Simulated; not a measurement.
The numbers below are computed, except where a source is named.
Polarisability of neutral berkelium, [Rn] 5f9 7s2, at imaginary frequency. Code: a radial shooting solver on a logarithmic mesh with Libxc functionals. Model: scalar-relativistic Kohn-Sham, LDA (Slater exchange, Perdew-Wang correlation), spin-unpolarised, spherical densities, finite nucleus; Fermi nuclear charge, rms radius 5.82 fm (estimated from 0.836 A^(1/3) + 0.57 fm). Response by self-consistent Sternheimer equations with the Hartree and adiabatic LDA kernel, the relativistic mass of each level held fixed and spin-orbit coupling left out.

| w (hartree) | alpha1(iw) (bohr^3) |
|---|---|
| 0.00266 | 122.1 |
| 0.0143 | 120.9 |
| 0.0360 | 114.8 |
| 0.0697 | 98.99 |
| 0.118 | 74.47 |
| 0.186 | 49.70 |
| 0.280 | 31.28 |
| 0.413 | 19.67 |
| 0.605 | 12.68 |
| 0.892 | 8.265 |
| 1.35 | 5.209 |
| 2.12 | 3.000 |
| 3.59 | 1.476 |
| 6.94 | 0.5502 |
| 17.5 | 0.1210 |

Static values: alpha1 = 122.1 bohr^3 (18.10 angstrom^3; uncoupled 233.0). C6 = 1791, triple-dipole C9 = 153700 atomic units. One-pole (London) frequency 4 C6 / (3 alpha1^2) = 0.160 hartree, against 0.138 for minus the highest occupied eigenvalue. Recommended static value: 125 bohr^3 (Schwerdtfeger and Nagle, 2023 table).

Beside tabulated values, note that spin-unpolarised runs miss the spin-polarisation part of the exchange energy of open shells.

Time and hardware: the calculation behind this took 1.5 s of wall time on one thread (processor not recorded).
